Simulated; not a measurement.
Reactions of C2H6SSi, SMILES `C[Si]SC`.

Program: an electronic-structure code. Geometries: PBE0-D4/def2-TZVP. ΔE: electronic, gas phase. CCSD(T)/CBS is the MP2 limit (def2-TZVPP, def2-QZVPP) plus CCSD(T) − MP2 in def2-TZVPP, frozen cores. Small cases extrapolate CCSD(T) itself. DFT in def2-TZVPP. Open shells (•) are unrestricted, without spin–orbit coupling. Spin–orbit coupling would lower the free atoms: a little for C, S, Si. Each species was taken in one conformer, which may not be the lowest.

```tsv
reaction	CCSD(T)/CBS(def2) (eV)
`C[Si]SC` + `CNC` → `C[Si]N(C)C` + CH₃SH	0.00
`C[Si]SC` + HCl → `CS[Si]Cl` + CH₄	-1.35
`C[Si]SC` → `C[SiH]1CS1`	-0.55
`C[Si]SC` → `C=CS[SiH3]`	0.20
`C[Si]SC` → `CC[Si]S`	?
`C[Si]SC` → `[SiH3]/C=C\S`	?
`C[Si]SC` + CH₃SH → `CS[Si]SC` + CH₄	-0.87
`C[Si]SC` → 2 C• + 6 H• + S• + Si•	?
`C[Si]SC` + H–F → `C[Si]F` + CH₃SH	-0.43
`C[Si]SC` + `O[SiH3]` → `CS[Si]O[SiH3]` + CH₄	-1.46
```

Fill in the missing values. (Estimate.)

Computed: `C[Si]SC` → `CC[Si]S`: +0.11 eV; `C[Si]SC` → `[SiH3]/C=C\S`: +0.75 eV; `C[Si]SC` → 2 C• + 6 H• + S• + Si•: +36.90 eV.

Largest T1 diagnostic: 0.015, for `CS[Si]SC`.

Extrapolated directly: `C[Si]SC` + HCl → `CS[Si]Cl` + CH₄; `C[Si]SC` → `CC[Si]S`; `C[Si]SC` → 2 C• + 6 H• + S• + Si•; `C[Si]SC` + H–F → `C[Si]F` + CH₃SH.

Wall times of runs on species here (2 to 14 atoms): PBE0-D4/def2-TZVPP single point (16 runs), 0.15 to 6 s each; PBE0-D4/def2-TZVP vibrational analysis (14 runs), 1.2 s to 6.8 min each. They ran on 2 to 4 threads of various AMD EPYC, Arm Neoverse and Intel Xeon processors (where recorded). Some hosts were shared, and the program was a development build.
